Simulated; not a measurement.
Relaxation of a periodic cell of 36 atoms, H3C2SNO2 (contents 4 SO2 + 4 CH3CN, density as packed 0.83 g/cm³ with natural masses), to a largest force component of 0.3 eV/Å in at most 15 steps.

Method: DFT r2SCAN-D3(BJ), scalar-relativistic, plane waves, PAW. Settings: accuracy low, cutoff 500 eV, k mesh 1x1x1, fermi-dirac smearing 0.05 eV, no spin polarisation.

```xyz
36
Lattice="9.4249 0.0000 0.0000 0.0000 9.4249 0.0000 0.0000 0.0000 9.4249" Properties=species:S:1:pos:R:3
S 6.814 0.256 -0.018
O 7.780 -0.839 0.205
O 7.275 1.658 0.009
S 2.110 7.433 3.608
O 3.356 8.028 4.129
O 2.116 6.049 3.092
S 3.096 1.853 6.913
O 2.787 3.270 6.630
O 2.815 0.823 5.893
S 6.805 3.248 3.437
O 6.782 4.523 2.693
O 6.609 1.974 2.716
C 9.170 5.802 -0.291
C 9.079 6.031 1.149
N 9.005 6.216 2.311
H 8.980 6.731 -0.831
H 10.167 5.440 -0.550
H 8.434 5.058 -0.600
C 1.542 0.684 0.646
C 0.465 0.670 1.633
N -0.403 0.658 2.430
H 2.497 0.469 1.128
H 1.357 -0.070 -0.122
H 1.601 1.664 0.169
C 6.081 7.825 3.094
C 6.061 7.747 4.553
N 6.046 7.683 5.730
H 5.729 8.805 2.766
H 7.096 7.673 2.724
H 5.432 7.057 2.669
C 7.142 4.796 6.437
C 8.568 4.945 6.161
N 9.719 5.066 5.938
H 6.872 5.355 7.335
H 6.555 5.174 5.597
H 6.897 3.743 6.591
```

Task: Where does it end, and by what steps?

Result: The run ended unconverged. Limits of this set-up: coarse k mesh, low accuracy level. After 14 steps the energy has fallen by 2.077 eV; O8 moved furthest, 1.59 Å.

| step | energy less start (eV) | largest force component (eV/Å) | accepted |
| --- | --- | --- | --- |
| 0 | 0.0000 | 2.970 | yes |
| 1 | -0.6265 | 2.531 | yes |
| 2 | -0.6927 | 3.134 | yes |
| 3 | -0.9676 | 2.144 | yes |
| 4 | -1.1217 | 1.781 | yes |
| 5 | -1.3230 | 1.049 | yes |
| 6 | -1.4810 | 0.997 | yes |
| 7 | -1.5679 | 1.106 | yes |
| 8 | -1.6397 | 1.862 | yes |
| 9 | -1.7985 | 0.904 | yes |
| 10 | -1.8924 | 0.604 | yes |
| 11 | -1.8987 | 1.194 | yes |
| 12 | -1.9120 | 1.683 | yes |
| 13 | -2.0263 | 0.505 | yes |
| 14 | -2.0766 | 0.314 | yes |

```xyz
36
Lattice="9.4249 0.0000 0.0000 0.0000 9.4249 0.0000 0.0000 0.0000 9.4249" Properties=species:S:1:pos:R:3
S 6.986 0.347 -0.713
O 8.063 -0.603 -0.558
O 7.346 1.675 -1.144
S 2.296 6.522 3.817
O 2.931 7.753 3.409
O 2.753 5.314 3.178
S 3.228 2.292 5.997
O 4.159 3.380 5.834
O 3.222 1.251 5.002
S 6.130 2.614 2.883
O 6.610 3.912 2.481
O 5.445 1.821 1.890
C 9.151 5.582 0.027
C 9.269 6.338 1.254
N 9.384 6.951 2.226
H 8.824 6.242 -0.776
H 10.119 5.161 -0.246
H 8.431 4.772 0.153
C 1.298 0.575 1.281
C 0.068 0.970 1.934
N -0.918 1.288 2.440
H 1.985 0.139 2.009
H 1.065 -0.161 0.512
H 1.764 1.447 0.818
C 6.254 8.149 3.700
C 6.154 8.492 5.101
N 6.080 8.760 6.220
H 5.676 8.860 3.105
H 7.300 8.174 3.387
H 5.853 7.147 3.530
C 7.098 4.750 6.224
C 8.547 4.678 6.153
N 9.701 4.609 6.125
H 6.784 5.636 6.785
H 6.673 4.808 5.219
H 6.708 3.856 6.717
```

The run took 5.6 min on 2 threads of Arm Neoverse V1 (shared host), peak memory 1.3 GiB.
